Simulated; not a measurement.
Species: Ho I. Configuration: [Xe] 4f11 6s2. Calculated with a radial shooting solver on a logarithmic mesh with Libxc functionals: Dirac Kohn-Sham, OLYP, spin-unpolarised, spherical densities, finite nucleus; open shells are shared between the two j in proportion to 2j + 1; Fermi nuclear charge, rms radius 5.2022 fm.

Normalised radial functions P(r) = r R(r) (large component), r in bohr:

r	4f5/2	6p3/2
0.001226	0.0000	0.0002
0.001702	0.0000	0.0003
0.002362	0.0000	0.0006
0.003279	0.0000	0.0012
0.004552	0.0000	0.0021
0.006319	0.0000	0.0038
0.008772	0.0000	0.0065
0.01218	0.0001	0.0109
0.0169	0.0003	0.0175
0.02347	0.0010	0.0261
0.03257	0.0030	0.0350
0.04522	0.0091	0.0396
0.06277	0.0257	0.0319
0.08714	0.0672	0.0055
0.121	0.1588	-0.0336
0.1679	0.3312	-0.0565
0.2331	0.5934	-0.0272
0.3236	0.8886	0.0458
0.4492	1.0873	0.0839
0.6236	1.0764	0.0203
0.8727	0.8706	-0.0994
1.211	0.5999	-0.1494
1.682	0.3566	-0.0687
2.334	0.1822	0.1051
3.241	0.0819	0.2878
4.499	0.0324	0.3973
6.245	0.0100	0.3825
8.669	0.0024	0.2964
12.03	0.0003	0.1536
16.71	0.0000	0.0460
23.19	0.0000	0.0079

4f5/2: eigenvalue -3.913 eV, 0 radial nodes, <r> = 0.837 bohr, 90 % of the charge inside 1.46 bohr. 6p3/2 (empty): eigenvalue -0.978 eV, 4 radial nodes at r = 0.0915, 0.266, 0.661, 1.94 bohr, <r> = 6.73 bohr, 90 % of the charge inside 10.5 bohr.

The calculation behind this took 0.17 s of wall time on one thread of Arm Neoverse V2. The host was shared with other jobs, which can slow a run.
